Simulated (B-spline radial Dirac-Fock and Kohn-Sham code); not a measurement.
## Auger decay of the 4p3/2 hole in Rf²⁺

System: the Rf²⁺ ion in the configuration [Rn] 5f14 7s2 (predicted ground configuration).

Calculated with a radial finite-basis atomic code, using independent-particle radiative and Coulomb Auger rates from relativistic LDA hole-state orbitals, with Dirac-Fock energies. Kinetic energies are configuration averages from the vacuum level; the two-hole energies are estimated from single-hole states.

| transition | kinetic energy (eV) | width (meV) | share (%) |
| --- | --- | --- | --- |
| N3-N5O3 | 39.37 | 1440 | 14.0 |
| N3-N4O5 | 114.2 | 321 | 3.1 |
| N3-N5O4 | 177.1 | 1350 | 13.2 |
| N3-N5O5 | 196.7 | 1590 | 15.5 |
| N3-N7O1 | 286.2 | 327 | 3.2 |
| N3-N5P1 | 294.6 | 269 | 2.6 |
| N3-N5O6 | 355.1 | 255 | 2.5 |
| N3-N5O7 | 358.3 | 305 | 3.0 |
| N3-N6O3 | 484.1 | 563 | 5.5 |
| N3-N7O3 | 506.8 | 680 | 6.6 |

Coster-Kronig rates are the weakest part of this model and often come out 1.5 to 2.5 times too large. The listed channels hold 69 % of the non-radiative rate. Summed by principal shells, of 10.2 eV in all: NNO 79.4 %, NNP 10.7 %, NOO 7.5 %, NOP 1.1 %, NNN 0.6 %, NNQ 0.6 %.
